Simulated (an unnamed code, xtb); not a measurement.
# Two isomers of C5H8OSi

Structure I is `C#C[Si@@H](C)CC=O`, a singlet and structure II is `C#CC[Si@@H](C)C=O`, a singlet. Both are isolated molecules in the gas phase, relaxed with PBE-D3(BJ)/def2-SVP; each stands in its lowest conformer found.

Q: Estimate which is lower in electronic energy at CCSD(T)/def2-SVP + ΔMP2/def2-TZVPP, and by roughly how much.

A: The CCSD(T)/def2-SVP + ΔMP2/def2-TZVPP calculation puts structure I lower, by 77.5 kJ/mol.

The same difference at several levels:

```csv
level,geometry,E(II) − E(I) (kJ/mol),departure from the last row (kJ/mol),"job, with rough time for the two"
GFN2-xTB,GFN2-xTB,+54.4,−23.1,optimisation
HF/STO-3G,GFN2-xTB,+39.3,−38.1,"single point, 4.3 s"
r2SCAN-D4/def2-SVP,GFN2-xTB,+72.5,−5.0,"single point, 17 s"
PBE-D3(BJ)/def2-SVP,PBE-D3(BJ)/def2-SVP,+63.0,−14.4,"optimisation, 4.4 min"
HF/def2-SVP,PBE-D3(BJ)/def2-SVP,+76.3,−1.1,part of the CCSD(T) run
MP2/def2-SVP,PBE-D3(BJ)/def2-SVP,+76.2,−1.2,part of the CCSD(T) run
CCSD(T)/def2-SVP,PBE-D3(BJ)/def2-SVP,+71.9,−5.5,single point
CCSD(T)/def2-SVP + ΔMP2/def2-TZVPP,PBE-D3(BJ)/def2-SVP,+77.5,,"single point, 4.8 min"
```

As drawn, both hold the same kinds of bond in the same numbers.

None of the levels shown reverses the order. The largest departure from CCSD(T)/def2-SVP + ΔMP2/def2-TZVPP is that of HF/STO-3G, 38.1 kJ/mol. The last row adds to CCSD(T) the change of the MP2 difference between the two basis sets, here +5.5 kJ/mol.

With thermal terms from frequencies at re-optimised GFN2-xTB minima (ideal gas, soft modes damped towards free rotors, one conformer each, 298.15 K, 1 atm): on the last row, ΔE + ΔZPE = +74.0, ΔH = +74.9, ΔG = +72.9 kJ/mol.

The correlated steps freeze 11 core orbitals. Programs: unnamed code, xtb 6.7.1; the last row on 2 threads of Intel(R) Xeon(R) Processor @ 2.50GHz (Skylake/Cascade Lake) on a shared host.

Wall-clock times with 15 atoms in the input: unnamed code (10 runs), 2 s to 2.9 min each. They ran on 2 threads of Intel Xeon at 2.5 GHz (Skylake/Cascade Lake). Each time covers all that its run computed. The machines were shared, so the times are rough. The unnamed code was a development build.
